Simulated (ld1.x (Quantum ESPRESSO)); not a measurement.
**Ra (Z = 88): what ld1.x (Quantum ESPRESSO) 7.5 does with a changed input**

Command:

```bash
ld1.x < Ra.in > Ra.out
```

Input:

```
&input
   title='Ra', zed=88., rel=1, dft='PZ', iswitch=3,
   config='[Rn] 6d0 7s1.5 7p0.5',
   nld=3, rlderiv=4.55, eminld=-2.0, emaxld=5.0, deld=0.02
 /
 &inputp
   pseudotype=2, tm=.true., lloc=-2, rcloc=3.70,
   nlcc=.true., rcore=1.80,
   file_pseudopw='Ra.UPF', file_wfcaegen='ae.wfc', file_wfcncgen='nc.wfc', file_beta='beta', file_chi='chi'
 /
3
7S  1  0   1.50   0.00  4.20  4.20  0.0
7P  2  1   0.50   0.00  3.65  3.65  0.0
6D  3  2   0.00   0.00  8.00  8.00  0.0
 &test
   configts(1)='6d0 7s1.5 7p0.5'
 /
```

This is an input that runs to its end, with one change: radius of 6D set to 8.00 bohr.

Problem. How does the run end?

Solution. The program runs through. The occupied levels of the test differ from the all-electron ones by at most 0.00000 Ry (unchanged input: 0.00000 Ry).

```
     mesh =1287 r(mesh) =  99.25211 xmin = -7.00 dx = 0.01250

     n l     nl             e AE (Ry)        e PS (Ry)    De AE-PS (Ry)
     3 2     6D   1( 0.00)       -0.14089       -0.14089        0.00000
     1 0     7S   1( 1.50)       -0.28177       -0.28178        0.00000
     2 1     7P   1( 0.50)       -0.10232       -0.10231       -0.00000

     eps = 2.6E-17  iter =  4

     Etot =  -49922.988068 Ry,  -24961.494034 Ha, -679236.855441 eV
     Etotps =   -12.529463 Ry,      -6.264732 Ha,    -170.472031 eV

     Ekin =       0.310143 Ry,       0.155071 Ha,       4.219706 eV
     Encl =      -1.732952 Ry,      -0.866476 Ha,     -23.578018 eV
     Ehrt =       0.703832 Ry,       0.351916 Ha,       9.576116 eV
     Ecxc =     -12.037832 Ry,      -6.018916 Ha,    -163.783044 eV
     (Ecc =     -11.434044 Ry,      -5.717022 Ha,    -155.568100 eV)
     Epseu=       0.227347 Ry,       0.113673 Ha,       3.093209 eV

     ---------------------- End of pseudopotential test ----------------------
```

Run times: of two timed runs behind this, the shorter took 0.67 s of wall time and the longer 2.9 s, on one thread (processor not recorded).
